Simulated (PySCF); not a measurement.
Isomers of C5H9NOSi2, mass 155.022 u with the commonest isotopes. Theory: PBE0/pcSseg-1 in PySCF (dipole) on a GFN2-xTB geometry, gas phase. One conformer each, none proved a minimum here; rigid rotors.

Problem. Order these by rotational constant C, largest first.
A. `[CH2:1]=[CH:2][C@@H:3]1[CH2:4][Si@H:5]([C:6]#[N:7])[O:8][SiH2:9]1` with C1–C2–C3–C4 -131°, C2–C3–C4–Si5 -157°, C3–C4–Si5–C6 138°, C4–Si5–O8–Si9 -7°, Si5–O8–Si9–C3 -10°
B. `[O:1]=[CH:2][NH:3][C:4]1=[CH:5][SiH2:6][CH:7]=[CH:8][SiH2:9]1` with O1–C2–N3–C4 0°, C2–N3–C4–C5 180°
C. `[N:1]#[C:2][Si:3]1([O:4][SiH3:5])[CH2:6][CH:7]=[CH:8][CH2:9]1` with C2–Si3–O4–Si5 -45°
D. `N#C[C@@]12CO[C@@H](C1)[SiH2][SiH2]2`
E. `[CH:1]#[C:2][C:3](=[O:4])[C@@H:5]1[CH2:6][SiH2:7][Si@H:8]1[NH2:9]` with C2–C3–C5–C6 -152°, Si7–Si8–N9–H -105° and 31°, C3–C5–C6–Si7 -70°, C5–C6–Si7–Si8 -24°, C6–Si7–Si8–N9 -79°, C3–C5–Si8–Si7 87°
F. `[N:1]#[C:2][CH2:3][C@:4]1([SiH3:5])[CH:6]=[CH:7][O:8][SiH2:9]1` with C2–C3–C4–Si5 -67°
G. `[CH2:1]=[C:2]1[CH2:3][C@:4]([C:5]#[N:6])([O:7][SiH3:8])[SiH2:9]1` with C3–C4–O7–Si8 -179°

Solution. D (865.9 MHz), F (816.7 MHz), E (755.3 MHz), G (712.2 MHz), C (660.2 MHz), B (630.7 MHz), A (596.6 MHz).

Problem. Order these by dipole moment, largest first.
A. `[N:1]#[C:2][C:3]1=[C:4]([CH2:5][CH2:6][OH:7])[SiH2:8][SiH2:9]1` with C3–C4–C5–C6 151°, C4–C5–C6–O7 52°, C5–C6–O7–H 63°
B. `[CH3:1][O:2][C:3]1=[CH:4][C@H:5]([C:6]#[N:7])[SiH2:8][SiH2:9]1` with C1–O2–C3–C4 3°
C. `[N:1]#[C:2][CH2:3][C@:4]1([SiH3:5])[CH:6]=[CH:7][O:8][SiH2:9]1` with C2–C3–C4–Si5 -67°
D. `C1O[C@@H]2[SiH2][SiH2][C@@]1(C#N)C2`
E. `[CH2:1]=[CH:2][C@@H:3]1[CH2:4][Si@H:5]([C:6]#[N:7])[O:8][SiH2:9]1` with C1–C2–C3–C4 -131°, C2–C3–C4–Si5 -157°, C3–C4–Si5–C6 138°, C4–Si5–O8–Si9 -7°, Si5–O8–Si9–C3 -10°

Solution. A (4.52 D), E (4.33 D), B (3.96 D), D (3.61 D), C (3.34 D).

Problem. Order these by rotational constant B, largest first.
A. `[CH2:1]=[C:2]1[CH2:3][C@:4]([C:5]#[N:6])([O:7][SiH3:8])[SiH2:9]1` with C3–C4–O7–Si8 -179°
B. `[N:1]#[C:2][CH2:3][C@:4]1([SiH3:5])[CH:6]=[CH:7][O:8][SiH2:9]1` with C2–C3–C4–Si5 -67°
C. `[O:1]=[CH:2][NH:3][C:4]1=[CH:5][SiH2:6][CH:7]=[CH:8][SiH2:9]1` with O1–C2–N3–C4 0°, C2–N3–C4–C5 180°
D. `[CH3:1][O:2][C:3]1=[CH:4][C@H:5]([C:6]#[N:7])[SiH2:8][SiH2:9]1` with C1–O2–C3–C4 3°
E. `[CH2:1]=[CH:2][C@@H:3]1[CH2:4][Si@H:5]([C:6]#[N:7])[O:8][SiH2:9]1` with C1–C2–C3–C4 -131°, C2–C3–C4–Si5 -157°, C3–C4–Si5–C6 138°, C4–Si5–O8–Si9 -7°, Si5–O8–Si9–C3 -10°
F. `N#C[C@@]12CO[C@@H](C1)[SiH2][SiH2]2`

Solution. F (1050 MHz), B (972.5 MHz), D (936.4 MHz), C (847.6 MHz), A (807.7 MHz), E (682.9 MHz).

| SMILES | point group | Ia (u·Å²) | Ib (u·Å²) | Ic (u·Å²) | κ | μa (D) | μb (D) | μc (D) |
| --- | --- | --- | --- | --- | --- | --- | --- | --- |
| N#CC[C@]1([SiH3])C=CO[SiH2]1 | C1 | 293.93 | 519.66 | 618.84 | -0.65 | 2.30 | 1.50 | 1.89 |
| C=C[C@@H]1C[Si@H](C#N)O[SiH2]1 | C1 | 210.86 | 740.02 | 847.12 | -0.90 | 3.96 | 0.12 | 1.74 |
| O=CNC1=C[SiH2]C=C[SiH2]1 | Cs | 217.31 | 596.21 | 801.35 | -0.74 | 0.86 | 3.24 | 0.00 |
| COC1=C[C@H](C#N)[SiH2][SiH2]1 | C1 | 331.23 | 539.73 | 787.88 | -0.33 | 2.71 | 1.71 | 2.34 |
| N#C[C@@]12CO[C@@H](C1)[SiH2][SiH2]2 | C1 | 242.67 | 481.13 | 583.64 | -0.70 | 3.56 | 0.17 | 0.58 |
| N#CC1=C(CCO)[SiH2][SiH2]1 | C1 | 319.67 | 540.18 | 831.71 | -0.33 | 4.29 | 1.14 | 0.89 |
| C#CC(=O)[C@@H]1C[SiH2][Si@H]1N | C1 | 291.03 | 514.43 | 669.09 | -0.54 | 0.53 | 2.91 | 1.43 |
| N#C[Si]1(O[SiH3])CC=CC1 | C1 | 334.84 | 592.51 | 765.53 | -0.55 | 0.02 | 3.66 | 0.09 |
| C=C1C[C@](C#N)(O[SiH3])[SiH2]1 | C1 | 267.03 | 625.73 | 709.55 | -0.84 | 1.86 | 3.09 | 0.06 |

Run times: 9 timed runs behind this (PBE0/pcSseg-1 NMR shielding; inputs of 18 atoms) needed 34 to 95 s of wall time each (median 72 s), on one thread of various Arm Neoverse processors (where recorded). Some hosts were shared with other jobs.
